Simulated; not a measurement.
A set of 12 reactions (group exchange), with CCSD(T)/CBS values in kJ/mol:

```tsv
reaction	ΔE
`[OH][Ga]([OH])[O][SiH3]` + `CC(C)CCO` → `C[CH](C)[Ga]([OH])[OH]` + `OCCO[SiH3]`	123.9
`[CH3][GaH2]` + `[CH3][SbH][OH]` → `[CH3][Sb]([OH])[GaH2]` + CH₄	-65.3
`BC1=CC1` + `C/C(S)=C/O` → `B/C=C(\C)S` + `OC1=CC1`	22.6
`B[CH2][SnH2][CH3]` + `[AlH3]` → `[CH3][SnH2][CH2][AlH2]` + BH₃	24.2
`B[SiH2][SiH2]O` + SiH₄ → `B[SiH2][SiH2][SiH3]` + H₂O	65.1
`CBS[SiH2]C` + `OC1=C(F)C1` → `BS[SiH2]C` + `COC1=C(F)C1`	94.8
`O=CB(O)O` + CH₄ → `CB(O)C=O` + H₂O	129.0
`BC(=C)C[SiH3]` + `CCO[SiH3]` → `BC(C)O[SiH3]` + `C=CC[SiH3]`	33.8
`[SiH3][SiH2]Cl` + `C[CH2][SbH2]` → `C[CH2][SbH][SiH3]` + `[SiH3]Cl`	-35.5
`F[SiH]([SiH3])C[SiH3]` + `C#CC` → `CC#C[SiH3]` + `F[SiH2]C[SiH3]`	-44.6
`O[SiH](O)[SiH2]Cl` + `C=C` → `C=C[SiH2][SiH](O)O` + HCl	90.1
`C=[C](F)[GaH2]` + `CB[TeH]` → `C[B]([GaH2])[TeH]` + `C=CF`	4.9
```

Isolated molecules relaxed with PBE0-D4/def2-TZVP; ΔE leaves out vibrations. CCSD(T)/CBS adds triple-zeta CCSD(T) − MP2 to the extrapolated MP2 energy (def2 sets, frozen cores). This one scheme is used for every species. Double bonds are as drawn, so ΔE can hold a change between cis and trans. Functionals use def2-TZVPP. def2 core potentials past Kr. For Ga, Sb, Sn, Te outer-core shells are correlated without core-valence functions, which leaves a few kJ/mol of doubt a bond. Scalar relativity is left out up to krypton. Each species was taken in one conformer, which may not be the lowest.

(1) Give the mean, mean absolute and largest difference (level minus CCSD(T)/CBS, kJ/mol) for: PBE-D4, r2SCAN-D4, PBE0-D4, B2PLYP, PBE, HF/def2-TZVPP, MP2/def2-TZVPP, SCS-MP2/def2-TZVPP, CCSD(T)/def2-TZVPP, HF/def2-QZVPP, MP2/def2-QZVPP, SCS-MP2/def2-QZVPP, HF/CBS(def2), MP2/CBS(def2). (Estimate.)

The largest T1 diagnostic in the set is 0.015, for `O=CB(O)O` (customary mark 0.02).

CCSD(T)/CBS is a level of theory with its own doubt, and the functionals carry their triple-zeta basis error, so these figures describe this set and don't rank the functionals.

## Answers

(1) Computed: 
| level | mean | mean absolute | largest |
| --- | --- | --- | --- |
| PBE-D4 | -2.0 | 7.9 | -15.7 |
| r2SCAN-D4 | 1.3 | 3.1 | 8.3 |
| PBE0-D4 | -1.0 | 5.8 | -12.5 |
| B2PLYP | 1.4 | 5.4 | 13.1 |
| PBE | -1.0 | 6.6 | -16.5 |
| HF/def2-TZVPP | 3.1 | 15.3 | -33.9 |
| MP2/def2-TZVPP | 1.7 | 4.7 | 13.2 |
| SCS-MP2/def2-TZVPP | 1.8 | 6.2 | 14.6 |
| CCSD(T)/def2-TZVPP | 1.2 | 3.4 | 7.5 |
| HF/def2-QZVPP | 3.5 | 15.7 | 33.2 |
| MP2/def2-QZVPP | 1.2 | 4.2 | -9.7 |
| SCS-MP2/def2-QZVPP | 1.4 | 5.5 | 13.2 |
| HF/CBS(def2) | 3.5 | 15.7 | 33.4 |
| MP2/CBS(def2) | 0.5 | 4.1 | -9.3 |

Wall times of runs on species here (2 to 18 atoms): PBE-D4/def2-TZVPP single point (46 runs), 0.25 to 4.3 s each on 2 to 4 threads, plus one NVIDIA H100 GPU for 4 of the runs; r2SCAN-D4/def2-TZVPP single point (46 runs), 0.45 to 9 s each on 2 to 4 threads, plus one NVIDIA H100 GPU for 4 of the runs; PBE0-D4/def2-TZVP relaxation (46 runs), 0.65 s to 2.7 min each on 2 to 4 threads, plus one NVIDIA H100 GPU for 6 of the runs; PBE0-D4/def2-TZVP vibrational analysis (34 runs), 0.8 s to 5 min each on 2 to 4 threads. They ran on various AMD EPYC, Arm Neoverse and Intel Xeon processors (where recorded). Some hosts and some GPUs were shared with other jobs. The program was a development build.
